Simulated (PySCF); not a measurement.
## Running PySCF for LiAt

File input.py (PySCF 2.14):

```python
from pyscf import gto, dft
from pyscf.geomopt.geometric_solver import optimize

mol = gto.M(
    atom='Li 0 0 0; At 0 0 2.52',
    basis='def2-svpd',
    ecp={'At': 'def2-svpd'},
    charge=0,
    spin=0,
    verbose=4,
)
mf = dft.RKS(mol, xc='pw91')
mf.kernel()
g = mf.nuc_grad_method()
g.grid_response = True
mol_eq = optimize(g.as_scanner(), maxsteps=30)
print('optimised geometry (angstrom)')
print(mol_eq.tostring('raw'))
print('orbital energies (hartree):', mf.mo_energy[..., max(0, mol.nelec[1]-3):mol.nelec[0]+3].round(4))
```

```bash
$ OMP_NUM_THREADS=1 python input.py
```

Output (some set-up lines and the per-cycle HOMO/LUMO lines with their warnings removed):

```
PySCF version 2.14.0

[INPUT] Symbol           X                Y                Z      unit          X                Y                Z       unit  Magmom
[INPUT]  1 Li     0.000000000000   0.000000000000   0.000000000000 AA    0.000000000000   0.000000000000   0.000000000000 Bohr   0.0
[INPUT]  2 At     0.000000000000   0.000000000000   2.520000000000 AA    0.000000000000   0.000000000000   4.762109833904 Bohr   0.0

nuclear repulsion = 15.7493217535714
number of shells = 19
number of NR pGTOs = 89
number of NR cGTOs = 47
basis = def2-svpd
ecp = {'At': 'def2-svpd'}

******** <class 'pyscf.dft.rks.RKS'> ********
method = RKS
initial guess = minao
damping factor = 0
level_shift factor = 0
DIIS = <class 'pyscf.scf.diis.CDIIS'>
SCF conv_tol = 1e-09
SCF max_cycles = 50
XC functionals = pw91

grids dens level: 3
Initial guess from minao.
tot grids = 37736
init E= -237.924749306639
cycle= 1 E= -268.7762813277  delta_E= -30.9  |g|= 2.46  |ddm|= 13.1
cycle= 2 E= -265.1274176486  delta_E= 3.65  |g|= 3.22  |ddm|= 9.28
cycle= 3 E= -269.992843760519  delta_E= -4.87  |g|= 0.56  |ddm|= 4.89
cycle= 4 E= -270.064644634478  delta_E= -0.0718  |g|= 0.496  |ddm|= 1.96
cycle= 5 E= -270.172675980212  delta_E= -0.108  |g|= 0.057  |ddm|= 0.73
cycle= 6 E= -270.173731581576  delta_E= -0.00106  |g|= 0.016  |ddm|= 0.141
cycle= 7 E= -270.173853473408  delta_E= -0.000122  |g|= 0.000826  |ddm|= 0.0254
cycle= 8 E= -270.173853794677  delta_E= -3.21e-07  |g|= 4.85e-05  |ddm|= 0.00224
cycle= 9 E= -270.173853796324  delta_E= -1.65e-09  |g|= 9.49e-06  |ddm|= 0.000171
cycle= 10 E= -270.173853796376  delta_E= -5.17e-11  |g|= 1.09e-06  |ddm|= 2.96e-05
Extra cycle  E= -270.173853796375  delta_E= 5.12e-13  |g|= 1.84e-06  |ddm|= 5.83e-06
converged SCF energy = -270.173853796375
Create scanner for <class 'pyscf.grad.rks.Gradients'>
Create scanner for <class 'pyscf.dft.rks.RKS'>
input.py

Current date and time:

#|     Arguments passed to driver run_optimizer():      |#
customengine              <pyscf.geomopt.geometric_solver.PySCFEngine object>
logIni                    <dir>
maxiter                   30
----------------------------------------------------------
Custom engine selected.
Bonds will be generated from interatomic distances less than 1.20 times sum of covalent radii
6 internal coordinates being used (instead of 6 Cartesians)
Internal coordinate system (atoms numbered from 1):
Distance 1-2
Translation-X 1-2
Translation-Y 1-2
Translation-Z 1-2
Rotation-A 1-2
Rotation-B 1-2
Rotation-C 1-2
<class 'geometric.internal.Distance'> : 1
<class 'geometric.internal.TranslationX'> : 1
<class 'geometric.internal.TranslationY'> : 1
<class 'geometric.internal.TranslationZ'> : 1
<class 'geometric.internal.RotationA'> : 1
<class 'geometric.internal.RotationB'> : 1
<class 'geometric.internal.RotationC'> : 1
> ===== Optimization Info: ====
> Job type: Energy minimization
> Maximum number of optimization cycles: 30
> Initial / maximum trust radius (Angstrom): 0.100 / 0.300
> Convergence Criteria:
> Will converge when all 5 criteria are reached:
>  |Delta-E| < 1.00e-06
>  RMS-Grad  < 3.00e-04
>  Max-Grad  < 4.50e-04
>  RMS-Disp  < 1.20e-03
>  Max-Disp  < 1.80e-03
> === End Optimization Info ===

Geometry optimization cycle 1
Cartesian coordinates (Angstrom)
 Atom        New coordinates             dX        dY        dZ
  Li   0.000000   0.000000   0.000000    0.000000  0.000000  0.000000
  At   0.000000   0.000000   2.520000    0.000000  0.000000  0.000000

WARN: Mole.unit (angstrom) is changed to Bohr

New geometry
   1 Li     0.000000000000   0.000000000000   0.000000000000 AA    0.000000000000   0.000000000000   0.000000000000 Bohr
   2 At     0.000000000000   0.000000000000   2.520000000000 AA    0.000000000000   0.000000000000   4.762109833904 Bohr

******** <class 'pyscf.scf.hf.RKS_Scanner'> ********
method = RKS_Scanner
initial guess = minao
damping factor = 0
level_shift factor = 0
DIIS = <class 'pyscf.scf.diis.CDIIS'>
SCF conv_tol = 1e-09
SCF max_cycles = 50
XC functionals = pw91

grids dens level: 3
tot grids = 37736
init E= -270.173853796375
cycle= 1 E= -270.173853796372  delta_E= 2.5e-12  |g|= 2.9e-06  |ddm|= 8.81e-06
Extra cycle  E= -270.173853796367  delta_E= 5e-12  |g|= 4.51e-06  |ddm|= 1.34e-05
converged SCF energy = -270.173853796367

******** <class 'pyscf.grad.rhf.Gradients_Scanner'> for <class 'pyscf.scf.hf.RKS_Scanner'> ********
unit = Eh/Bohr
grid_response = True
--------------- RKS_Scanner gradients ---------------
         x                y                z
0 Li    -0.0000000000     0.0000000000    -0.0030843636
1 At     0.0000000000    -0.0000000000     0.0030843636
----------------------------------------------
cycle 1: E = -270.173853796  dE = -270.174  norm(grad) = 0.00436195
Step    0 : Gradient = 3.084e-03/3.084e-03 (rms/max) Energy = -270.1738537964
Hessian Eigenvalues: 5.00000e-02 5.00000e-02 5.00000e-02 ... 5.00000e-02 5.00000e-02 5.09765e-02

Geometry optimization cycle 2
Cartesian coordinates (Angstrom)
 Atom        New coordinates             dX        dY        dZ
  Li   0.000000  -0.000000   0.016009    0.000000 -0.000000  0.016009
  At  -0.000000   0.000000   2.503991   -0.000000  0.000000 -0.016009
New geometry
   1 Li     0.000000000000  -0.000000000000   0.016009095962 AA    0.000000000000  -0.000000000000   0.030252806870 Bohr
   2 At    -0.000000000000   0.000000000000   2.503990904038 AA   -0.000000000000   0.000000000000   4.731857027034 Bohr

******** <class 'pyscf.scf.hf.RKS_Scanner'> ********
method = RKS_Scanner
initial guess = minao
damping factor = 0
level_shift factor = 0
DIIS = <class 'pyscf.scf.diis.CDIIS'>
SCF conv_tol = 1e-09
SCF max_cycles = 50
XC functionals = pw91

grids dens level: 3
tot grids = 37736
init E= -270.175626814739
cycle= 1 E= -270.173949567608  delta_E= 0.00168  |g|= 0.00155  |ddm|= 0.0276
cycle= 2 E= -270.173949237214  delta_E= 3.3e-07  |g|= 0.00173  |ddm|= 0.00552
cycle= 3 E= -270.1739505315  delta_E= -1.29e-06  |g|= 0.000292  |ddm|= 0.00286
cycle= 4 E= -270.173950573841  delta_E= -4.23e-08  |g|= 0.000114  |ddm|= 0.000828
cycle= 5 E= -270.173950578025  delta_E= -4.18e-09  |g|= 7.2e-06  |ddm|= 0.000225
cycle= 6 E= -270.173950578053  delta_E= -2.84e-11  |g|= 8.07e-07  |ddm|= 1.62e-05
Extra cycle  E= -270.173950578053  delta_E= 6.25e-13  |g|= 1.34e-06  |ddm|= 4.19e-06
converged SCF energy = -270.173950578053

******** <class 'pyscf.grad.rhf.Gradients_Scanner'> for <class 'pyscf.scf.hf.RKS_Scanner'> ********
unit = Eh/Bohr
grid_response = True
--------------- RKS_Scanner gradients ---------------
         x                y                z
0 Li    -0.0000000000     0.0000000000    -0.0000454579
1 At     0.0000000000    -0.0000000000     0.0000454579
----------------------------------------------
cycle 2: E = -270.173950578  dE = -9.67817e-05  norm(grad) = 6.42871e-05
Step    1 : Displace = 1.601e-02/1.601e-02 (rms/max) Trust = 1.000e-01 (=) Grad = 4.546e-05/4.546e-05 (rms/max) E (change) = -270.1739505781 (-9.678e-05) Quality = 1.037
Hessian Eigenvalues: 5.00000e-02 5.00000e-02 5.00000e-02 ... 5.00000e-02 5.00000e-02 5.02252e-02

Geometry optimization cycle 3
Cartesian coordinates (Angstrom)
 Atom        New coordinates             dX        dY        dZ
  Li   0.000000  -0.000000   0.016249    0.000000 -0.000000  0.000239
  At  -0.000000   0.000000   2.503751   -0.000000  0.000000 -0.000239
New geometry
   1 Li     0.000000000000  -0.000000000000   0.016248570113 AA    0.000000000000  -0.000000000000   0.030705347430 Bohr
   2 At    -0.000000000000   0.000000000000   2.503751429887 AA   -0.000000000000   0.000000000000   4.731404486474 Bohr

******** <class 'pyscf.scf.hf.RKS_Scanner'> ********
method = RKS_Scanner
initial guess = minao
damping factor = 0
level_shift factor = 0
DIIS = <class 'pyscf.scf.diis.CDIIS'>
SCF conv_tol = 1e-09
SCF max_cycles = 50
XC functionals = pw91

grids dens level: 3
tot grids = 37736
init E= -270.173976552065
cycle= 1 E= -270.173950601511  delta_E= 2.6e-05  |g|= 2.49e-05  |ddm|= 0.00042
cycle= 2 E= -270.173950601392  delta_E= 1.19e-10  |g|= 2.89e-05  |ddm|= 8.86e-05
Extra cycle  E= -270.17395060095  delta_E= 4.42e-10  |g|= 4.19e-05  |ddm|= 0.000105
converged SCF energy = -270.17395060095

******** <class 'pyscf.grad.rhf.Gradients_Scanner'> for <class 'pyscf.scf.hf.RKS_Scanner'> ********
unit = Eh/Bohr
grid_response = True
--------------- RKS_Scanner gradients ---------------
         x                y                z
0 Li    -0.0000000000    -0.0000000000     0.0000021420
1 At     0.0000000000     0.0000000000    -0.0000021420
----------------------------------------------
cycle 3: E = -270.173950601  dE = -2.28969e-08  norm(grad) = 3.02921e-06
Step    2 : Displace = 2.395e-04/2.395e-04 (rms/max) Trust = 1.414e-01 (+) Grad = 2.142e-06/2.142e-06 (rms/max) E (change) = -270.1739506009 (-2.290e-08) Quality = 1.113
Hessian Eigenvalues: 5.00000e-02 5.00000e-02 5.00000e-02 ... 5.00000e-02 5.00000e-02 5.02252e-02
Converged! =D

    #| If this code has benefited your research, please support us by citing: |#
    #| Wang, L.-P.; Song, C.C. (2016) "Geometry optimization made simple with |#
    #| translation and rotation coordinates", J. Chem, Phys. 144, 214108.     |#
    #|                                     |#
optimised geometry (angstrom)
Li          0.00000000       -0.00000000        0.01624857
At         -0.00000000        0.00000000        2.50375143
orbital energies (hartree): [-0.217  -0.1869 -0.1869 -0.086  -0.0254 -0.0254]
```

In short: E(SCF) = -270.173854 Eh, 10 cycles, all at the start geometry; optimised bond 2.488 Å with E = -270.173951 Eh after 3 steps.

Run time: 7.4 s on 1 thread of Arm Neoverse V1 (shared host), peak memory 0.3 GiB.

The last line lists the levels of the start geometry. Stability towards an unrestricted solution was not tested.
